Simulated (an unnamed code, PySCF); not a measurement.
Ga(H)(Cl)2(NH3) (Cl2GaH4N), SMILES N.[Cl][GaH][Cl] (of its parts, which are bonded in the computed structure), neutral, multiplicity 1. Atoms are numbered in the order given.

```xyz
8

Ga     0.5503    -0.0637    -0.0300
H      2.0915     0.0726    -0.2041
Cl    -0.2497    -0.6872     1.9075
Cl    -0.7656     1.3278    -1.0860
N     -0.0731    -1.7725    -1.0727
H     -0.5334    -2.3852    -0.3965
H      0.6542    -2.3014    -1.5542
H     -0.7683    -1.4688    -1.7576
```

Geometry optimised at PBE0-D3(BJ)/def2-SVP. The structure was generated by enumeration; whether it is a known compound was not checked.

Two levels are set side by side: PBE-D3(BJ)/def2-SVP (unnamed code) and PBE0-D3(BJ)/def2-SVP (unnamed code). Each level has its own optimised geometry; the coordinates shown are those of the second. Frequencies come from the Hessian of PySCF at each geometry. Differences are taken from unrounded values.

| quantity | PBE0-D3(BJ) |
|---|---|
| mean bond length (Å) | 1.585 |
| bond Ga1–Cl3 (Å) | 2.187 |
| bond Ga1–Cl4 (Å) | 2.187 |
| bond Ga1–N5 (Å) | 2.097 |
| bond Ga1–H2 (Å) | 1.557 |
| bond N5–H6 (Å) | 1.022 |
| bond N5–H7 (Å) | 1.020 |
| bond N5–H8 (Å) | 1.022 |
| highest harmonic wavenumber (cm⁻¹) | 3631 |
| mean harmonic wavenumber (cm⁻¹) | 1185 |
| zero-point energy (kcal/mol) | 30.50 |

Task: What does PBE-D3(BJ) give, and how far is it from PBE0-D3(BJ)? (Estimate from the structure and the level; the computed values follow.)

Result: 
| quantity | PBE-D3(BJ) | PBE-D3(BJ) minus PBE0-D3(BJ) |
|---|---|---|
| mean bond length (Å) | 1.598 | 0.013 |
| bond Ga1–Cl3 (Å) | 2.203 | 0.016 |
| bond Ga1–Cl4 (Å) | 2.203 | 0.016 |
| bond Ga1–N5 (Å) | 2.120 | 0.023 |
| bond Ga1–H2 (Å) | 1.567 | 0.010 |
| bond N5–H6 (Å) | 1.031 | 0.009 |
| bond N5–H7 (Å) | 1.029 | 0.009 |
| bond N5–H8 (Å) | 1.031 | 0.009 |
| highest harmonic wavenumber (cm⁻¹) | 3512 | -119 |
| mean harmonic wavenumber (cm⁻¹) | 1142 | -43 |
| zero-point energy (kcal/mol) | 29.40 | -1.10 |

Exact exchange shortens and stiffens bonds; PBE has none. Differences between two approximate levels are no errors against the true value.
